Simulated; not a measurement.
Results of a calculation; reference values are marked as such.
All-electron atom: neutral plutonium in [Rn] 5f6 7s2 (the NIST ground configuration). Code: a radial shooting solver on a logarithmic mesh with Libxc functionals. Model: scalar-relativistic Kohn-Sham, PBEsol, spin-polarised, spherical densities, finite nucleus; open shells are filled with parallel spins first (spin-orbit coupling, left out, can overturn this in heavy ions); Fermi nuclear charge, rms radius 5.8948 fm.

Local quantities along the radius. ELF = 1/(1 + alpha^2) is the electron localisation function; alpha = (tau - tau_W)/tau_unif compares the Pauli kinetic energy density with that of the uniform gas (summed over spins). tau is taken from the large components.

r (bohr),ELF,alpha
0.000862,1.000,0.01942
0.00102,1.000,0.02094
0.001197,0.999,0.02272
0.001404,0.999,0.02494
0.001648,0.999,0.02772
0.001934,0.999,0.03127
0.002269,0.999,0.03587
0.002685,0.998,0.04228
0.00315,0.997,0.05058
0.003697,0.996,0.06203
0.004339,0.994,0.07824
0.005091,0.990,0.1018
0.005975,0.982,0.1372
0.007068,0.963,0.1951
0.008294,0.926,0.2829
0.009733,0.849,0.4220
0.01142,0.713,0.6351
0.0134,0.537,0.9284
0.01573,0.394,1.239
0.01846,0.336,1.405
0.02184,0.374,1.293
0.02562,0.492,1.016
0.03007,0.633,0.7622
0.03529,0.725,0.6163
0.04141,0.742,0.5895
0.0486,0.673,0.6969
0.05749,0.508,0.9842
0.06746,0.369,1.307
0.07917,0.372,1.300
0.0929,0.515,0.9701
0.109,0.665,0.7091
0.1279,0.700,0.6544
0.1513,0.568,0.8718
0.1776,0.355,1.348
0.2084,0.331,1.421
0.2446,0.531,0.9406
0.287,0.695,0.6625
0.3368,0.700,0.6552
0.3984,0.535,0.9329
0.4676,0.330,1.425
0.5487,0.354,1.351
0.6439,0.565,0.8780
0.7556,0.643,0.7452
0.8867,0.556,0.8929
1.041,0.439,1.131
1.231,0.427,1.158
1.445,0.509,0.9817
1.695,0.559,0.8890
1.989,0.497,1.007
2.334,0.336,1.406
2.74,0.193,2.047
3.241,0.162,2.272
3.803,0.273,1.632
4.463,0.530,0.9416
5.237,0.748,0.5800
6.146,0.828,0.4552
7.212,0.813,0.4792
8.532,0.680,0.6853
10.01,0.379,1.280
11.75,0.089,3.200
13.79,0.008,10.95

On this mesh the ELF has minima near r = 0.018, 0.067, 0.21, 0.47, 1.2, 3.2 bohr, which separate the shells, and maxima near 0.041 (0.74), 0.13 (0.70), 0.34 (0.70), 0.76 (0.64), 1.7 (0.56), 6.1 (0.83).

Run time: the run behind this took 0.52 s of wall time on one thread of Intel Xeon Platinum 8259CL. The host was shared with other jobs.
